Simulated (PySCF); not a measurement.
PySCF input for FH5O3Si2, SMILES [Si]([SiH2]F)(O)(O)O, ωB97X/def2-TZVP. Geometry: r2SCAN-D4/def2-SVP. This is a generated structure with no PubChem entry under its InChIKey; it may be hypothetical. The values are those of a single conformer.

```python
import numpy as np
from pyscf import gto, scf, dft, lo
from pyscf.data import radii
from pyscf.prop.polarizability import rks as pol

mol = gto.M(
    atom='''
    Si    1.40336313   -0.66869643   -0.44872876
    F     1.82479619    0.27753811   -1.71835984
    Si   -0.62988076    0.10674432    0.39915247
    O    -0.56146522    1.62028431    1.06976704
    O    -1.80229433    0.23031201   -0.77623660
    O    -0.96689217   -0.98238959    1.60014498
    H     1.29421726   -2.07193704   -0.95428987
    H     2.50275476   -0.60635665    0.55840124
    H    -0.85001889    2.34147190    0.49698278
    H    -1.93885972   -0.52887299   -1.35495930
    H    -1.61479851   -0.71047229    2.26376815
    ''',
    basis='def2-TZVP',
    charge=0,
    spin=0,
    max_memory=1600,
    verbose=4,
)
mf = dft.RKS(mol, xc='wb97x').density_fit(auxbasis='def2-universal-jkfit')
mf.grids.level = 3
mf.conv_tol = 1e-10
mf.max_cycle = 100
mf.kernel()
mf.analyze()

# [left out here: the lines that compute and print the populations, bond orders and multipoles]
```

Output:

```
PySCF version 2.14.0

[INPUT] verbose = 4
[INPUT] num. atoms = 11
[INPUT] num. electrons = 66
[INPUT] charge = 0
[INPUT] spin (= nelec alpha-beta = 2S) = 0
[INPUT] symmetry False subgroup None
[INPUT] Mole.unit = angstrom
[INPUT] Symbol           X                Y                Z      unit          X                Y                Z       unit  Magmom
[INPUT]  1 Si     1.403363130000  -0.668696430000  -0.448728760000 AA    2.651971969012  -1.263653113174  -0.847974460616 Bohr   0.0
[INPUT]  2 F      1.824796190000   0.277538110000  -1.718359840000 AA    3.448365032250   0.524471017029  -3.247229481051 Bohr   0.0
[INPUT]  3 Si    -0.629880760000   0.106744320000   0.399152470000 AA   -1.190302127533   0.201717530153   0.754288850244 Bohr   0.0
[INPUT]  4 O     -0.561465220000   1.620284310000   1.069767040000 AA   -1.061015494269   3.061893589830   2.021566722687 Bohr   0.0
[INPUT]  5 O     -1.802294330000   0.230312010000  -0.776236600000 AA   -3.405842679556   0.435226622098  -1.466874581864 Bohr   0.0
[INPUT]  6 O     -0.966892170000  -0.982389590000   1.600144980000 AA   -1.827161393286  -1.856447272724   3.023835771798 Bohr   0.0
[INPUT]  7 H      1.294217260000  -2.071937040000  -0.954289870000 AA    2.445716167085  -3.915393552942  -1.803346497747 Bohr   0.0
[INPUT]  8 H      2.502754760000  -0.606356650000   0.558401240000 AA    4.729521053352  -1.145848002309   1.055225411218 Bohr   0.0
[INPUT]  9 H     -0.850018890000   2.341471900000   0.496982780000 AA   -1.606302902807   4.424740619365   0.939161342825 Bohr   0.0
[INPUT] 10 H     -1.938859720000  -0.528872990000  -1.354959300000 AA   -3.663913864751  -0.999425105780  -2.560501986932 Bohr   0.0
[INPUT] 11 H     -1.614798510000  -0.710472290000   2.263768150000 AA   -3.051526930256  -1.342598047193   4.277901813013 Bohr   0.0

nuclear repulsion = 399.276144708877
number of shells = 90
number of NR pGTOs = 350
number of NR cGTOs = 228
basis = def2-TZVP
ecp = {}


[settings echo left out]
[...]
MO #204 energy= 6.7573174816951    occ= 0
MO #205 energy= 6.82900090216015   occ= 0
MO #206 energy= 6.98251478223456   occ= 0
MO #207 energy= 6.9844104350764    occ= 0
MO #208 energy= 6.99323971275307   occ= 0
MO #209 energy= 6.99380867723862   occ= 0
MO #210 energy= 7.02390581111147   occ= 0
MO #211 energy= 7.03575224935804   occ= 0
MO #212 energy= 7.07776409416668   occ= 0
MO #213 energy= 7.09108994456062   occ= 0
MO #214 energy= 7.14514279488419   occ= 0
MO #215 energy= 7.14959968871159   occ= 0
MO #216 energy= 7.22193025618071   occ= 0
MO #217 energy= 7.27302222820212   occ= 0
MO #218 energy= 8.4146460208159    occ= 0
MO #219 energy= 8.4156358402415    occ= 0
MO #220 energy= 8.65520543202368   occ= 0
MO #221 energy= 8.66683790698998   occ= 0
MO #222 energy= 8.81009347712491   occ= 0
MO #223 energy= 10.972207089803    occ= 0
MO #224 energy= 11.7024819527214   occ= 0
MO #225 energy= 43.4825679802431   occ= 0
MO #226 energy= 43.5224960786839   occ= 0
MO #227 energy= 43.5463036917306   occ= 0
MO #228 energy= 56.8909498378317   occ= 0
 ** Mulliken pop on meta-lowdin orthogonal AOs  **
 ** Mulliken pop  **
pop of  0 Si 1s           1.99999
pop of  0 Si 2s           1.99969
pop of  0 Si 3s           1.06233
pop of  0 Si 4s           0.00501
pop of  0 Si 5s           0.00036
pop of  0 Si 2px          1.99987
pop of  0 Si 2py          1.99986
pop of  0 Si 2pz          1.99986
pop of  0 Si 3px          0.88078
pop of  0 Si 3py          0.69926
pop of  0 Si 3pz          0.57398
pop of  0 Si 4px          0.01227
pop of  0 Si 4py          0.01202
pop of  0 Si 4pz          0.01236
pop of  0 Si 5px          0.00066
pop of  0 Si 5py          0.00086
pop of  0 Si 5pz          0.00129
pop of  0 Si 6px          0.00003
pop of  0 Si 6py          0.00007
pop of  0 Si 6pz          0.00009
pop of  0 Si 3dxy         0.00732
pop of  0 Si 3dyz         0.00795
pop of  0 Si 3dz^2        0.01209
pop of  0 Si 3dxz         0.01588
pop of  0 Si 3dx2-y2      0.01490
pop of  0 Si 4dxy         0.00083
pop of  0 Si 4dyz         0.00255
pop of  0 Si 4dz^2        0.00141
pop of  0 Si 4dxz         0.00313
pop of  0 Si 4dx2-y2      0.00262
pop of  0 Si 4f-3         0.00092
pop of  0 Si 4f-2         0.00074
pop of  0 Si 4f-1         0.00042
pop of  0 Si 4f+0         0.00043
pop of  0 Si 4f+1         0.00088
pop of  0 Si 4f+2         0.00160
pop of  0 Si 4f+3         0.00028
pop of  1 F 1s            1.99997
pop of  1 F 2s            1.84443
pop of  1 F 3s            0.00162
pop of  1 F 4s            0.00043
pop of  1 F 5s            0.00004
pop of  1 F 2px           1.92871
pop of  1 F 2py           1.88416
pop of  1 F 2pz           1.84137
pop of  1 F 3px           0.00377
pop of  1 F 3py           0.00248
pop of  1 F 3pz           0.00157
pop of  1 F 4px           0.00025
pop of  1 F 4py           0.00057
pop of  1 F 4pz           0.00082
pop of  1 F 3dxy          0.00086
pop of  1 F 3dyz          0.00287
pop of  1 F 3dz^2         0.00195
pop of  1 F 3dxz          0.00140
pop of  1 F 3dx2-y2       0.00078
pop of  1 F 4dxy          0.00015
pop of  1 F 4dyz          0.00052
pop of  1 F 4dz^2         0.00033
pop of  1 F 4dxz          0.00024
pop of  1 F 4dx2-y2       0.00012
pop of  1 F 4f-3          0.00001
pop of  1 F 4f-2          0.00005
pop of  1 F 4f-1          0.00009
pop of  1 F 4f+0          0.00004
pop of  1 F 4f+1          0.00003
pop of  1 F 4f+2          0.00005
pop of  1 F 4f+3          0.00001
pop of  2 Si 1s           1.99999
pop of  2 Si 2s           1.99970
pop of  2 Si 3s           0.85891
pop of  2 Si 4s           0.00532
pop of  2 Si 5s           0.00050
pop of  2 Si 2px          1.99988
pop of  2 Si 2py          1.99987
pop of  2 Si 2pz          1.99987
pop of  2 Si 3px          0.69179
pop of  2 Si 3py          0.49836
pop of  2 Si 3pz          0.52333
pop of  2 Si 4px          0.01409
pop of  2 Si 4py          0.00999
pop of  2 Si 4pz          0.00943
pop of  2 Si 5px          0.00126
pop of  2 Si 5py          0.00277
pop of  2 Si 5pz          0.00236
pop of  2 Si 6px          0.00008
pop of  2 Si 6py          0.00022
pop of  2 Si 6pz          0.00020
pop of  2 Si 3dxy         0.01848
pop of  2 Si 3dyz         0.01268
pop of  2 Si 3dz^2        0.01827
pop of  2 Si 3dxz         0.01499
pop of  2 Si 3dx2-y2      0.01513
pop of  2 Si 4dxy         0.00227
pop of  2 Si 4dyz         0.00427
pop of  2 Si 4dz^2        0.00258
pop of  2 Si 4dxz         0.00358
pop of  2 Si 4dx2-y2      0.00365
pop of  2 Si 4f-3         0.00093
pop of  2 Si 4f-2         0.00122
pop of  2 Si 4f-1         0.00113
pop of  2 Si 4f+0         0.00083
pop of  2 Si 4f+1         0.00116
pop of  2 Si 4f+2         0.00148
pop of  2 Si 4f+3         0.00073
pop of  3 O 1s            1.99996
pop of  3 O 2s            1.62847
pop of  3 O 3s            0.00278
pop of  3 O 4s            0.00116
pop of  3 O 5s            0.00010
pop of  3 O 2px           1.85706
pop of  3 O 2py           1.48950
pop of  3 O 2pz           1.74937
pop of  3 O 3px           0.00751
pop of  3 O 3py           0.00389
pop of  3 O 3pz           0.00380
pop of  3 O 4px           0.00039
pop of  3 O 4py           0.00137
pop of  3 O 4pz           0.00082
pop of  3 O 3dxy          0.00096
pop of  3 O 3dyz          0.00478
pop of  3 O 3dz^2         0.00265
pop of  3 O 3dxz          0.00271
pop of  3 O 3dx2-y2       0.00203
pop of  3 O 4dxy          0.00018
pop of  3 O 4dyz          0.00042
pop of  3 O 4dz^2         0.00030
pop of  3 O 4dxz          0.00025
pop of  3 O 4dx2-y2       0.00037
pop of  3 O 4f-3          0.00025
pop of  3 O 4f-2          0.00011
pop of  3 O 4f-1          0.00005
pop of  3 O 4f+0          0.00011
pop of  3 O 4f+1          0.00003
pop of  3 O 4f+2          0.00037
pop of  3 O 4f+3          0.00027
pop of  4 O 1s            1.99996
pop of  4 O 2s            1.63214
pop of  4 O 3s            0.00330
pop of  4 O 4s            0.00119
pop of  4 O 5s            0.00012
pop of  4 O 2px           1.79114
pop of  4 O 2py           1.65857
pop of  4 O 2pz           1.64555
pop of  4 O 3px           0.00638
pop of  4 O 3py           0.00346
pop of  4 O 3pz           0.00518
pop of  4 O 4px           0.00108
pop of  4 O 4py           0.00052
pop of  4 O 4pz           0.00122
pop of  4 O 3dxy          0.00197
pop of  4 O 3dyz          0.00317
pop of  4 O 3dz^2         0.00089
pop of  4 O 3dxz          0.00296
pop of  4 O 3dx2-y2       0.00362
pop of  4 O 4dxy          0.00023
pop of  4 O 4dyz          0.00021
pop of  4 O 4dz^2         0.00019
pop of  4 O 4dxz          0.00051
pop of  4 O 4dx2-y2       0.00034
pop of  4 O 4f-3          0.00003
pop of  4 O 4f-2          0.00018
pop of  4 O 4f-1          0.00014
pop of  4 O 4f+0          0.00014
pop of  4 O 4f+1          0.00022
pop of  4 O 4f+2          0.00046
pop of  4 O 4f+3          0.00003
pop of  5 O 1s            1.99996
pop of  5 O 2s            1.63233
pop of  5 O 3s            0.00350
pop of  5 O 4s            0.00126
pop of  5 O 5s            0.00014
pop of  5 O 2px           1.70036
pop of  5 O 2py           1.80279
pop of  5 O 2pz           1.58937
pop of  5 O 3px           0.00494
pop of  5 O 3py           0.00441
pop of  5 O 3pz           0.00438
pop of  5 O 4px           0.00043
pop of  5 O 4py           0.00141
pop of  5 O 4pz           0.00124
pop of  5 O 3dxy          0.00292
pop of  5 O 3dyz          0.00404
pop of  5 O 3dz^2         0.00084
pop of  5 O 3dxz          0.00214
pop of  5 O 3dx2-y2       0.00256
pop of  5 O 4dxy          0.00031
pop of  5 O 4dyz          0.00050
pop of  5 O 4dz^2         0.00020
pop of  5 O 4dxz          0.00018
pop of  5 O 4dx2-y2       0.00026
pop of  5 O 4f-3          0.00002
pop of  5 O 4f-2          0.00026
pop of  5 O 4f-1          0.00017
pop of  5 O 4f+0          0.00012
pop of  5 O 4f+1          0.00032
pop of  5 O 4f+2          0.00033
pop of  5 O 4f+3          0.00001
pop of  6 H 1s            1.09865
pop of  6 H 2s            0.00298
pop of  6 H 3s            0.00090
pop of  6 H 2px           0.00007
pop of  6 H 2py           0.00399
pop of  6 H 2pz           0.00087
pop of  7 H 1s            1.08916
pop of  7 H 2s            0.00338
pop of  7 H 3s            0.00080
pop of  7 H 2px           0.00288
pop of  7 H 2py           0.00013
pop of  7 H 2pz           0.00197
pop of  8 H 1s            0.62278
pop of  8 H 2s            0.00764
pop of  8 H 3s            0.00613
pop of  8 H 2px           0.00149
pop of  8 H 2py           0.00084
pop of  8 H 2pz           0.00126
pop of  9 H 1s            0.62715
pop of  9 H 2s            0.00740
pop of  9 H 3s            0.00613
pop of  9 H 2px           0.00140
pop of  9 H 2py           0.00109
pop of  9 H 2pz           0.00117
pop of  10 H 1s           0.62845
pop of  10 H 2s           0.00736
pop of  10 H 3s           0.00612
pop of  10 H 2px          0.00116
pop of  10 H 2py          0.00128
pop of  10 H 2pz          0.00106
 [note: PySCF takes these on meta-Lowdin orbitals]
 ** Mulliken atomic charges  **
charge of    0Si =      0.66543
charge of    1F =     -0.51967
charge of    2Si =      1.27873
charge of    3O =     -0.76202
charge of    4O =     -0.76510
charge of    5O =     -0.76168
charge of    6H =     -0.10745
charge of    7H =     -0.09832
charge of    8H =      0.35986
charge of    9H =      0.35566
charge of   10H =      0.35457
Dipole moment(X, Y, Z, Debye): -1.73860, -0.52541,  0.18728
Mulliken charges [ 0.3754 -0.3443  0.6486 -0.5413 -0.536  -0.5393 -0.0461 -0.0359  0.3428
  0.3367  0.3394] spin [0. 0. 0. 0. 0. 0. 0. 0. 0. 0. 0.]
lowdin charges [ 0.1441 -0.0454 -0.2232 -0.1119 -0.1214 -0.1122 -0.0428 -0.0383  0.1864
  0.1807  0.1839] spin [0. 0. 0. 0. 0. 0. 0. 0. 0. 0. 0.]
meta_lowdin charges [ 0.6654 -0.5197  1.2787 -0.762  -0.7651 -0.7617 -0.1075 -0.0983  0.3599
  0.3557  0.3546] spin [0. 0. 0. 0. 0. 0. 0. 0. 0. 0. 0.]
IAO charges [ 0.7713 -0.5552  1.3797 -0.8139 -0.8154 -0.8104 -0.1453 -0.1353  0.3784
  0.3746  0.3715] spin [0. 0. 0. 0. 0. 0. 0. 0. 0. 0. 0.]
bond order Si1-F2: Mayer 1.035, Wiberg (Lowdin) 1.674
bond order Si1-Si3: Mayer 0.906, Wiberg (Lowdin) 1.000
bond order Si3-O4: Mayer 1.181, Wiberg (Lowdin) 1.652
bond order Si3-O5: Mayer 1.163, Wiberg (Lowdin) 1.645
bond order Si3-O6: Mayer 1.202, Wiberg (Lowdin) 1.668
bond order Si1-H7: Mayer 0.936, Wiberg (Lowdin) 0.948
bond order Si1-H8: Mayer 0.942, Wiberg (Lowdin) 0.949
bond order Si3-H9: Mayer 0.031, Wiberg (Lowdin) 0.109
bond order O4-H9: Mayer 0.866, Wiberg (Lowdin) 1.012
bond order Si3-H10: Mayer 0.028, Wiberg (Lowdin) 0.106
bond order O5-H10: Mayer 0.873, Wiberg (Lowdin) 1.020
bond order Si3-H11: Mayer 0.032, Wiberg (Lowdin) 0.108
bond order O6-H11: Mayer 0.867, Wiberg (Lowdin) 1.010
dipole / D [-1.7386 -0.5254  0.1873] traceless quadrupole (Buckingham) / D A [[-0.2722 -0.0128  1.2204]
 [-0.0128  1.915   2.4263]
 [ 1.2204  2.4263 -1.6428]]
ESP charges [ 0.3482 -0.2777  0.7867 -0.6878 -0.7053 -0.7344 -0.0669 -0.0437  0.4597
  0.4375  0.4837]
Isotropic polarizability 58.6969659493
Polarizability anisotropy 5.65999499278
 [note: both in bohr^3. PySCF takes this anisotropy from the diagonal elements alone, so it depends on the axes; the rotation-invariant anisotropy also includes the off-diagonal elements (xy -4.07, xz -1.45, yz 2.35) and is much larger]
```

Self-consistency was reached.
